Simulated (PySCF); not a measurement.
Two species compared at the same levels of theory.

First species: C₆H₆F₂.
Z-matrix (Å and degrees, GFN2-xTB geometry), rows numbered from 1:
```
C 
C   1  1.3310
F   2  1.3542  1  118.56
C   2  1.4414  1  126.35  3  -179.95
C   4  1.3431  2  123.93  1   179.86
C   5  1.4369  4  123.14  2  -179.95
C   6  1.3323  5  124.28  4  -179.89
F   7  1.3396  6  122.42  5     0.07
H   1  1.0745  2  121.21  3    -0.01
H   1  1.0730  2  120.72  3   179.95
H   4  1.0808  2  115.28  1    -0.08
H   5  1.0815  4  119.98  2     0.06
H   6  1.0796  5  118.00  4     0.16
H   7  1.0797  6  125.64  5  -179.97
```

Second species: C5H6F3P.
SMILES: `FC(F)(C1CPCC=1)F`

Levels: CAM-B3LYP/def2-SVPD for HOMO energy, LUMO energy, HOMO–LUMO gap and static isotropic polarisability; TDDFT CAM-B3LYP/def2-SVPD for lowest singlet excitation; TDA CAM-B3LYP/def2-SVPD for lowest triplet excitation (Tamm–Dancoff). Geometries: GFN2-xTB. Each species is one conformer at its optimised geometry, gas phase, non-relativistic unless stated. Electronic properties by PySCF.

The conformers computed, where there is a choice (atom-mapped SMILES and torsion angles):
- `[CH2:1]=[C:2]([F:3])/[CH:4]=[CH:5]/[CH:6]=[CH:7]\[F:8]`: C1–C2–C4–C5 180°, C4–C5–C6–C7 180°

The conformers of `FC(F)(F)C1=CCPC1` aren't listed.

Values for the first species:

| Quantity | Value |
| --- | --- |
| HOMO energy | -7.69 eV |
| LUMO energy | -0.70 eV |
| HOMO–LUMO gap | 6.99 eV |
| Lowest singlet excitation | 4.90 eV |
| Lowest triplet excitation (Tamm–Dancoff) | 2.55 eV |
| Static isotropic polarisability | 90.8 au |

Q: Estimate the same properties for the second species, and the change in each.

A: 
```json
{"property": "HOMO energy", "first": "-7.69 eV", "second": "-8.77 eV", "second less first": "-1.08 eV"}
{"property": "LUMO energy", "first": "-0.70 eV", "second": "0.45 eV", "second less first": "+1.15 eV"}
{"property": "HOMO–LUMO gap", "first": "6.99 eV", "second": "9.22 eV", "second less first": "+2.23 eV"}
{"property": "lowest singlet excitation", "first": "4.90 eV", "second": "5.98 eV", "second less first": "+1.08 eV"}
{"property": "lowest triplet excitation (Tamm–Dancoff)", "first": "2.55 eV", "second": "4.23 eV", "second less first": "+1.68 eV"}
{"property": "static isotropic polarisability", "first": "90.8 au", "second": "81.8 au", "second less first": "-9.0 au"}
```

On the first: The polarisability is 13.45 Å³ as a volume (1 au = 0.148185 Å³), or 1.51 au for each of the 60 electrons. No computed singlet falls in the visible range (750 to 380 nm, 1.65 to 3.26 eV); S1 lies 1.64 eV above its blue end.

On the second: No computed singlet falls in the visible range (750 to 380 nm, 1.65 to 3.26 eV); S1 lies 2.72 eV above its blue end. The 8 singlets span 5.98 to 7.99 eV, and their oscillator strengths add up to 0.48.

Run times: of two timed runs behind this (TDDFT CAM-B3LYP/def2-SVPD; inputs of 14 to 15 atoms), the shorter took 40 s of wall time and the longer 68 s, on one thread of Arm Neoverse V1. The hosts were shared with other jobs.
